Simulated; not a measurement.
Basis-set extrapolation for C₂H₆BNOS (`CSC(=N)BO`) (PBE0-D4/def2-TZVP geometry, frozen core). Multiplicity 1, RHF reference.

|  | def2-TZVPP | def2-QZVPP |
| --- | --- | --- |
| HF | -630.895636 | -630.917678 |
| MP2 correlation | -1.050562 | -1.127695 |
| CCSD(T) correlation | -1.141817 | not run |

Energies in hartree. Use E(X) = E(∞) + A·exp(−7.88·√X) for Hartree–Fock and E(X) = E(∞) + B·X^(−2.97) for correlation, with X = 3 and 4, and add CCSD(T) minus MP2 of the smaller set to the MP2 limit.

**Question.** What is the CCSD(T) energy at the basis-set limit?

**Answer.** HF limit: -630.917678 + (-0.022042) × 0.13774 = -630.92071. MP2 limit: -1.127695 + (-0.077133) × 0.74074 = -1.18483. Higher-order term: -1.141817 − (-1.050562) = -0.09126. Total: -632.19680 hartree, 4.34 eV below CCSD(T)/def2-TZVPP.

Wall-clock times of runs on this molecule (12 atoms): PBE0-D4/def2-TZVPP single point, 3.2 s; PBE0-D4/def2-TZVP vibrational analysis, 3.8 min. They ran on 4 threads of Intel Xeon Platinum 8375C. The hosts were shared, so the times are rough. The program was a development build.
